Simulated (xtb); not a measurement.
C₇H₈CuN (SMILES C[N+]#[C-]->[Cu+].c1cc[cH-]c1), singlet, at a GFN2-xTB geometry (such geometries of metal compounds can be far from the true shape); xtb with GFN2-xTB.

Here is a job for xtb.
```
$ xtb mol.xyz --gfn 2 --acc 0.0001 --json

# file mol.xyz
17

Cu    -0.04591157    -0.02164383    -0.08033820
C     -1.98475560    -0.60624780    -0.83901674
C     -1.02667982    -1.56406501    -1.23263047
C     -0.07162087    -0.91704038    -2.04507496
C     -0.43976813     0.44077918    -2.15340295
C     -1.62211236     0.63262219    -1.40796701
H     -2.87838861    -0.80304228    -0.27009064
H     -1.06258641    -2.61927909    -1.01761662
H      0.74733409    -1.39278318    -2.55886988
H      0.04986338     1.18160375    -2.76368016
H     -2.19097723     1.54581400    -1.34911732
C      2.29190862     0.90625467     3.44989562
N      1.54456719     0.60827965     2.31639910
C      0.91829178     0.35845251     1.36723857
H      2.21469806     1.97315200     3.66659599
H      3.33724214     0.64524876     3.27574370
H      1.91069842     0.33446760     4.29779692
```

Predict the main parts of the log of this xtb run.


```
   ID    Z sym.   atoms
    1   29 Cu     1
    2    6 C      2-6, 12, 14
    3    1 H      7-11, 15-17
    4    7 N      13

           -------------------------------------------------
          |                Calculation Setup                |
           -------------------------------------------------

molecular fragmentation (1/2 indicates fragments):
11111111111222222
# atoms in fragment 1/2:    11     6
 fragment masses (1/2) :      128.64       41.05
CMA distance (Bohr)    :   7.657
constraining FC (au)   :  0.0500

           -------------------------------------------------
          |                 G F N 2 - x T B                 |
           -------------------------------------------------

          ...................................................
          :                      SETUP                      :
          :.................................................:
          :  # basis functions                  50          :
          :  # atomic orbitals                  49          :
          :  # shells                           27          :
          :  # electrons                        52          :
          :  max. iterations                   250          :
          :  Hamiltonian                  GFN2-xTB          :
          :  restarted?                      false          :
          :  GBSA solvation                  false          :
          :  PC potential                    false          :
          :  electronic temp.          300.0000000     K    :
          :  accuracy                    0.0001000          :
          :  -> integral cutoff          0.6500000E+02      :
          :  -> integral neglect         0.1000000E-11      :
          :  -> SCF convergence          0.1000000E-09 Eh   :
          :  -> wf. convergence          0.1000000E-07 e    :
          :  Broyden damping             0.4000000          :
          :  net charge                          0          :
          :  unpaired electrons                  0          :
          ...................................................

 iter      E             dE          RMSdq      gap      omega  full diag
   1    -26.0872868 -0.260873E+02  0.463E+00    5.19       0.0  T
   2    -26.1474193 -0.601325E-01  0.352E+00    2.89       1.0  T
   3    -26.1884153 -0.409960E-01  0.179E+00    2.20       1.0  T
   4    -26.1954030 -0.698779E-02  0.766E-01    2.37       1.0  T
   5    -26.1990156 -0.361256E-02  0.195E-01    2.08       1.0  T
   6    -26.1987733  0.242281E-03  0.185E-01    2.32       1.0  T
   7    -26.1991395 -0.366193E-03  0.852E-02    2.16       1.0  T
   8    -26.1992392 -0.997141E-04  0.299E-02    2.23       1.0  T
   9    -26.1992480 -0.880112E-05  0.108E-02    2.21       2.2  T
  10    -26.1992483 -0.230439E-06  0.471E-03    2.21       5.1  T
  11    -26.1992482  0.976890E-07  0.435E-03    2.21       5.6  T
  12    -26.1992484 -0.245598E-06  0.285E-03    2.21       8.5  T
  13    -26.1992486 -0.156462E-06  0.793E-04    2.21      30.6  T
  14    -26.1992486 -0.700301E-08  0.116E-04    2.21     208.7  T
  15    -26.1992486 -0.132907E-09  0.600E-05    2.21     404.2  T
  16    -26.1992486  0.175895E-10  0.561E-05    2.21     432.6  T
  17    -26.1992486 -0.507185E-10  0.499E-06    2.21    4862.5  T
  18    -26.1992486 -0.319744E-13  0.541E-06    2.21    4480.1  T
  19    -26.1992486 -0.333955E-12  0.117E-06    2.21   20722.0  T
  20    -26.1992486 -0.248690E-13  0.512E-07    2.21   47404.9  T
  21    -26.1992486 -0.177636E-13  0.254E-07    2.21   95324.8  T
  22    -26.1992486  0.142109E-13  0.489E-08    2.21  100000.0  T
  23    -26.1992486 -0.355271E-13  0.255E-08    2.21  100000.0  T

   *** convergence criteria satisfied after 23 iterations ***

         :::::::::::::::::::::::::::::::::::::::::::::::::::::
         ::                     SUMMARY                     ::
         :::::::::::::::::::::::::::::::::::::::::::::::::::::
         :: total energy             -25.785331896191 Eh    ::
[...]
             Fermi-level           -0.2846067 Eh           -7.7445 eV

     #   Z          covCN         q      C6AA      α(0)
     1  29 Cu       4.435     0.190   146.300    27.542
     2   6 C        3.725    -0.073    21.999     6.697
     3   6 C        3.727    -0.073    21.995     6.696
     4   6 C        3.729    -0.073    21.992     6.695
     5   6 C        3.728    -0.073    21.994     6.695
     6   6 C        3.726    -0.073    21.998     6.697
     7   1 H        0.926    -0.003     3.104     2.755
     8   1 H        0.926    -0.002     3.101     2.754
     9   1 H        0.926    -0.002     3.099     2.753
    10   1 H        0.926    -0.002     3.100     2.753
    11   1 H        0.926    -0.003     3.103     2.755
    12   6 C        3.684    -0.047    21.631     6.659
    13   7 N        1.821     0.009    21.782     6.915
    14   6 C        1.796    -0.038    32.227     9.175
    15   1 H        0.924     0.087     1.907     2.159
    16   1 H        0.924     0.087     1.907     2.160
    17   1 H        0.924     0.087     1.907     2.159

 Mol. C6AA /au·bohr⁶  :       3947.655106
 Mol. C8AA /au·bohr⁸  :     124670.253991
 Mol. α(0) /au        :        104.018534

Wiberg/Mayer (AO) data.
largest (>0.10) Wiberg bond orders for each atom

 ---------------------------------------------------------------------------
     #   Z sym  total        # sym  WBO       # sym  WBO       # sym  WBO
 ---------------------------------------------------------------------------
     1  29 Cu   2.054 --    14 C    0.926     4 C    0.190     5 C    0.189
                             3 C    0.189     6 C    0.188     2 C    0.187
                            13 N    0.139
     2   6 C    3.979 --     6 C    1.317     3 C    1.316     7 H    0.972
                             1 Cu   0.187
     3   6 C    3.979 --     2 C    1.316     4 C    1.315     8 H    0.972
                             1 Cu   0.189
     4   6 C    3.979 --     3 C    1.315     5 C    1.315     9 H    0.972
                             1 Cu   0.190
     5   6 C    3.979 --     6 C    1.316     4 C    1.315    10 H    0.972
                             1 Cu   0.189
     6   6 C    3.979 --     2 C    1.317     5 C    1.316    11 H    0.972
                             1 Cu   0.188
     7   1 H    1.000 --     2 C    0.972
     8   1 H    1.000 --     3 C    0.972
     9   1 H    1.000 --     4 C    0.972
    10   1 H    1.000 --     5 C    0.972
    11   1 H    1.000 --     6 C    0.972
    12   6 C    3.960 --    13 N    1.035    16 H    0.956    15 H    0.956
                            17 H    0.955
    13   7 N    3.683 --    14 C    2.459    12 C    1.035     1 Cu   0.139
    14   6 C    3.662 --    13 N    2.459     1 Cu   0.926
    15   1 H    0.990 --    12 C    0.956
    16   1 H    0.990 --    12 C    0.956
    17   1 H    0.990 --    12 C    0.955
 ---------------------------------------------------------------------------

Topologies differ in total number of bonds
Writing topology from bond orders to xtbtopo.mol

molecular dipole:
                 x           y           z       tot (Debye)
 q only:        1.701       0.668       2.547
   full:        1.436       0.567       2.160       6.749
molecular quadrupole (traceless):
                xx          xy          yy          xz          yz          zz
 q only:       -0.798       2.144      -5.338       8.153       3.240       6.136
  q+dip:       -0.783       1.985      -4.947       7.543       3.018       5.730
   full:       -0.758       1.979      -4.932       7.526       3.001       5.689

           -------------------------------------------------
          | TOTAL ENERGY              -25.785331896191 Eh   |
          | GRADIENT NORM               0.000061472600 Eh/α |
          | HOMO-LUMO GAP               2.210966647265 eV   |
           -------------------------------------------------

normal termination of xtb
```
